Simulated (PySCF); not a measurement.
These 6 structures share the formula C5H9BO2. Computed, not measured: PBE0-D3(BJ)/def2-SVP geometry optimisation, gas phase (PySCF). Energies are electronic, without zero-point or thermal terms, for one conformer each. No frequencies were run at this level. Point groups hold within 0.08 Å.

**Question.** Rank from lowest to highest electronic energy at this level (kJ/mol).
A. `[CH:1]#[C:2][B:3]([OH:4])[O:5][CH2:6][CH2:7][CH3:8]` with C2–B3–O4–H 180°, C2–B3–O5–C6 4°, B3–O5–C6–C7 89°, O5–C6–C7–C8 177°
B. `[CH3:1][B:2]([CH3:3])[C@H:4]1[CH2:5][O:6][C:7]1=[O:8]` with C1–B2–C4–C5 -160°
C. `[CH2:1]=[CH:2][C@H:3]1[CH2:4][CH2:5][O:6][BH:7][O:8]1` with C1–C2–C3–C4 112°, C2–C3–C4–C5 70°, C3–C4–C5–O6 51°, C4–C5–O6–B7 -24°, C5–O6–B7–O8 -2°
D. `[CH:1]#[C:2][C@@H:3]([CH2:4][CH3:5])[B:6]([OH:7])[OH:8]` with C2–C3–C4–C5 -168°, C2–C3–B6–O7 -10°, C3–B6–O7–H 2°, C3–B6–O8–H 179°
E. BMe2(malonaldehydate), `CB1(C)OC=CC=O->1`
F. `[CH2:1]=[CH:2][CH2:3]/[CH:4]=[CH:5]\[B:6]([OH:7])[OH:8]` with C1–C2–C3–C4 118°, C2–C3–C4–C5 -119°, C5–B6–O7–H 179°, C5–B6–O8–H 0°

**Answer.** F (0.0), C (18.2), E (36.7), D (47.4), A (73.3), B (166.4).

As drawn, the lowest has an O–H bond, a B–O bond and a C=C bond outside aromatic rings, which the highest lacks; the highest has a four-membered ring, a C=O bond and a C(=O)–O unit, which the lowest lacks.

```csv
SMILES,E (Eh),E rel (kJ/mol),dipole (D),point group,"A, B, C (MHz)"
C=CC/C=C\B(O)O,-370.62695,0.0,1.25,C1,"3895, 1040, 897.4"
C=C[C@H]1CCOBO1,-370.62003,18.2,3.14,C1,"3926, 1597, 1372"
CB1(C)OC=CC=O->1,-370.61297,36.7,3.87,near Cs,"3180, 1862, 1665"
C#C[C@@H](CC)B(O)O,-370.60891,47.4,0.59,C1,"2306, 1792, 1083"
C#CB(O)OCCC,-370.59905,73.3,1.84,C1,"2974, 1206, 926.0"
CB(C)[C@H]1COC1=O,-370.56356,166.4,4.14,C1,"2988, 1665, 1175"
```

**Question.** As an exercise, what shares would exp(−E/RT) give at 500 K from these electronic energies alone (no entropy, no degeneracies)?

**Answer.** RT = 4.157 kJ/mol: C=CC/C=C\B(O)O 98.7 %, C=C[C@H]1CCOBO1 1.2 %, CB1(C)OC=CC=O->1 under 0.1 %, C#C[C@@H](CC)B(O)O under 0.1 %, C#CB(O)OCCC under 0.1 %, CB(C)[C@H]1COC1=O under 0.1 %.

Cost: 6 timed runs behind this (PBE0-D3(BJ)/def2-SVP geometry optimisation; inputs of 17 atoms) took 60 s to 2.8 min of wall time each (median 98 s), on one thread of various Arm Neoverse and Intel Xeon processors (where recorded). Some hosts were shared, so the times are rough.
